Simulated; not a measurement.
Species: BeCl, charge 1, multiplicity 1. SMILES: [Be+][Cl]
Geometry: optimised at B3LYP-D3(BJ)/def2-TZVP.

Wanted: vertical triplet-singlet gap, E(triplet) - E(singlet), in eV. Set-up: UHF or UKS for open shells; each state is the SCF solution reached for its charge and spin; no spin-orbit coupling; non-relativistic. Ab initio and DFT rows: single points at B3LYP-D3(BJ) geometries. The spin state of an ion or metal species was assumed, not searched. Levels can end on unlike triplets.

| species | coefficient | E at B3LYP/STO-3G, Eh | E at B3LYP/def2-TZVPD, Eh |
|---|---|---|---|
| charge 1, triplet | +1 | -469.29225 | -474.51477 |
| charge 1, singlet | -1 | -469.44613 | -474.66516 |

 1 Eh = 27.2114 eV.

Q: Compute it at each level from the table.

A: 
- B3LYP/STO-3G: the sum of coefficient times E is 0.15388 Eh, or 4.187 eV. Result: 4.19 eV.
- B3LYP/def2-TZVPD: the sum of coefficient times E is 0.15039 Eh, or 4.092 eV. Result: 4.09 eV.
